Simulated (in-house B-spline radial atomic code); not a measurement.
# RPA and G0W0 on LDA exchange-only: Lr+

Configuration [Rn] 5f14 7s2, mean-field start LDA exchange-only. Computed with a B-spline radial code for spherical atoms: all electrons, scalar-relativistic (spin-free one-electron X2C), finite nucleus, each spin shell either full or empty, empty states to l = 9 with an (l + 1/2)⁻⁴ tail; G0W0 by contour deformation at full frequency.

Without the two-electron picture change, the correlation of inner shells comes somewhat too large for so heavy an element.

Command:
```bash
python run_gw.py task.json out
```
Settings (radii: box in bohr, nucleus in fm):
```
Z                        103
electrons                102
configuration            [Rn] 5f14 7s2
hamiltonian              x2c
method                   lda,
lmax                     9
rms_radius               5.94651
spin_polarised           False
box_radius               23.78
intervals                69
ion_configuration        [Rn] 5f14 7s1
```

Time taken, with all properties: 30 s on 1 thread of Arm Neoverse V2, with other jobs on the host.

Energies (hartree):

```tsv
term	value
mean-field total	-37523.00016
Hartree-Fock functional on these orbitals	-37543.25881
direct second order	-11.733
second-order exchange	2.798
SOSEX correction	2.5844
```

Question: What is the RPA correlation energy, and what remains with SOSEX?

Answer: RPA gives -9.9928 hartree (-2.67 eV per electron); RPA + SOSEX gives -7.4083, and the second-order doubles -8.9348 hartree (no singles). RPA lacks exchange-type terms and so overcorrelates at short range.

Quasi-particle levels (eV):

```tsv
level	occupied	mean field	Σx - vxc	Σc	QP weight	G0W0
7s	yes	-10.642	-2.62	?	?	?
6d	no	-7.149	4.24	-2.41	0.791	-5.321
```

G0W0 = mean field + (Σx - vxc) + Σc, with Σc (partial-wave tail included) taken at the quasi-particle energy. Only the outer levels were computed. Levels of low weight are left out.

Question: Where does G0W0 put 7s?

Answer: At -14.736 eV, with Σc = -1.47 eV and a quasi-particle weight of 0.880. The tabulated removal energy is 14.54 ± 0.04 eV (NIST, tabulated theory); the calculation leaves out spin-orbit coupling, Breit and QED terms, and what these don't explain is the method's own error.

Question: What does it cost to remove one electron (to [Rn] 5f14 7s1) by differences of total energies, each species on its own start (correlation terms add to the Hartree-Fock functional)?

Answer: LDA exchange-only 13.609 eV, Hartree-Fock functional 12.940 eV, + RPA 14.873 eV, + RPA + SOSEX 14.477 eV, + second order 16.088 eV. Tabulated: 14.54 ± 0.04 eV (NIST, tabulated theory); the calculation leaves out spin-orbit coupling, Breit and QED terms, and what these don't explain is the method's own error.
